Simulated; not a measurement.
Species: Rb15+. Configuration: [Ne] 3p6 3d4 4s2 (not the ground configuration).

Method: Dirac Kohn-Sham, AM05, spin-unpolarised, spherical densities, finite nucleus; open shells fill j = l - 1/2 first; Fermi nuclear charge, rms radius 4.2036 fm; computed with a radial shooting solver on a logarithmic mesh with Libxc functionals.

Energy parts (eV):
total: -77263.356
kinetic: 79542.233
electron-nucleus: -175680.679
Hartree: 21034.419
exchange-correlation: -2159.330

Orbitals (lengths in bohr, moments of r in powers of bohr):
[
 {"orbital": "1s1/2", "occ.": "2", "eigenvalue (eV)": "-15541.07", "<r^4>": "0.00001238"},
 {"orbital": "2s1/2", "occ.": "2", "eigenvalue (eV)": "-2530.548", "<r^4>": "0.002345"},
 {"orbital": "2p1/2", "occ.": "2", "eigenvalue (eV)": "-2347.710", "<r^4>": "0.001588"},
 {"orbital": "2p3/2", "occ.": "4", "eigenvalue (eV)": "-2286.616", "<r^4>": "0.001730"},
 {"orbital": "3s1/2", "occ.": "0", "eigenvalue (eV)": "-744.8873", "<r^4>": "0.09499"},
 {"orbital": "3p1/2", "occ.": "2", "eigenvalue (eV)": "-679.9450", "<r^4>": "0.09340"},
 {"orbital": "3p3/2", "occ.": "4", "eigenvalue (eV)": "-668.2862", "<r^4>": "0.09917"},
 {"orbital": "3d3/2", "occ.": "4", "eigenvalue (eV)": "-560.6592", "<r^4>": "0.08187"},
 {"orbital": "3d5/2", "occ.": "0", "eigenvalue (eV)": "-558.3523", "<r^4>": "0.08328"},
 {"orbital": "4s1/2", "occ.": "2", "eigenvalue (eV)": "-330.2720", "<r^4>": "1.597"},
 {"orbital": "4p1/2", "occ.": "0", "eigenvalue (eV)": "-305.8919", "<r^4>": "1.758"},
 {"orbital": "4p3/2", "occ.": "0", "eigenvalue (eV)": "-302.4954", "<r^4>": "1.834"},
 {"orbital": "4d3/2", "occ.": "0", "eigenvalue (eV)": "-263.7495", "<r^4>": "2.073"},
 {"orbital": "4d5/2", "occ.": "0", "eigenvalue (eV)": "-263.0794", "<r^4>": "2.096"},
 {"orbital": "4f5/2", "occ.": "0", "eigenvalue (eV)": "-226.0346", "<r^4>": "1.841"},
 {"orbital": "4f7/2", "occ.": "0", "eigenvalue (eV)": "-225.8941", "<r^4>": "1.847"}
]

The highest occupied level is 4s1/2 at -330.27 eV. The configuration is held as typed, so some empty levels lie below it. Summed over all electrons, <r^2> = 4.759 bohr^2, which gives a Langevin (diamagnetic) susceptibility term of -3.77 x 10^-6 cm^3/mol. The electron density at the nucleus is 5.413e+04 e/bohr^3.

Cost: the calculation behind this took 0.09 s (wall time) on one thread (processor not recorded).
